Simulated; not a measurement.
`C[O][Sn]([NH2])([F])[F]` + NH₃ → `[NH2][Sn]([NH2])([F])[F]` + CH₃OH  (ligand exchange at the Sn–O bond)

Computed with an electronic-structure code on PBE0-D4/def2-TZVP structures; ΔE is electronic, products minus reactants. CCSD(T)/CBS is the MP2 limit (def2-TZVPP, def2-QZVPP) plus CCSD(T) − MP2 in def2-TZVPP, frozen cores. This one scheme is used for every species. def2 core potentials past Kr. For Sn outer-core shells are correlated without core-valence functions, which leaves a few kJ/mol of doubt a bond. One conformer a species, not always the lowest.

`C[O][Sn]([NH2])([F])[F]`:

Cartesian coordinates in Å:
```
C 0.019 -0.270 2.104
O 0.693 -0.280 0.856
Sn -0.186 0.312 -0.750
N 0.885 -0.071 -2.376
F -0.509 2.187 -0.692
F -1.943 -0.441 -0.696
H -0.159 0.751 2.458
H 0.667 -0.776 2.824
H -0.936 -0.801 2.064
H 0.919 -1.055 -2.610
H 0.552 0.443 -3.182
```

NH₃:

Cartesian coordinates in Å:
```
N 0.248 0.088 0.099
H -0.498 0.241 0.766
H -0.009 0.573 -0.752
H 0.259 -0.902 -0.114
```

`[NH2][Sn]([NH2])([F])[F]`:

Z-matrix (Å, degrees):
```
Sn
N 1 1.988
F 1 1.912 2 104.3
N 1 1.987 2 114.1 3 126.5
F 1 1.912 2 115.2 3 -112.8
H 2 1.012 1 113.9 3 164.7
H 2 1.012 1 112.8 3 40.1
H 4 1.012 1 113.9 2 -68.5
H 4 1.012 1 112.8 2 166.8
```

CH₃OH:

Cartesian coordinates in Å:
```
C 0.102 0.206 0.272
O 0.248 -0.719 -0.781
H 1.089 0.344 0.714
H -0.574 -0.156 1.056
H -0.255 1.183 -0.076
H -0.611 -0.859 -1.185
```

```tsv
species	CCSD(T)/CBS(def2) energy (Eh)
`C[O][Sn]([NH2])([F])[F]`	-584.63463
NH₃	-56.50880
`[NH2][Sn]([NH2])([F])[F]`	-525.52089
CH₃OH	-115.61712
```

Work out ΔE.

ΔE = (-525.52089) + (-115.61712) − (-584.63463) − (-56.50880) = 0.00542 Eh = +3.4 kcal/mol.

Largest T1 diagnostic among the species: 0.014.

From PBE to PBE0 (25 % exact exchange), in def2-TZVPP and without D4, ΔE moves by −0.8 kcal/mol. Leaving LDA and LC-ωPBE aside and taking each functional with its dispersion term where it has one, the values, not all of them listed here, spread over 2.3 kcal/mol, from PBE-QIDH to B97M-V. LDA lies −0.8 kcal/mol from PBE without D4.

Wall-clock times of runs on species here (4 to 11 atoms): PBE0-D4/def2-TZVPP single point (4 runs), 0.46 to 5.5 s each on 2 to 4 threads; B97M-V/def2-TZVPP single point (4 runs), 1.2 to 15 s each on 2 to 4 threads; PBE0-D4/def2-TZVP relaxation (4 runs), 2.4 to 48 s each on 2 to 4 threads, plus one NVIDIA H100 GPU for one of the runs; PBE0-D4/def2-TZVP vibrational analysis (4 runs), 7.5 s to 2.2 min each on 2 to 4 threads, plus one NVIDIA H100 GPU for one of the runs. They ran on AMD EPYC 7R13 or Arm Neoverse V1 (where recorded). Some hosts and some GPUs were shared with other jobs. The program was a development build.
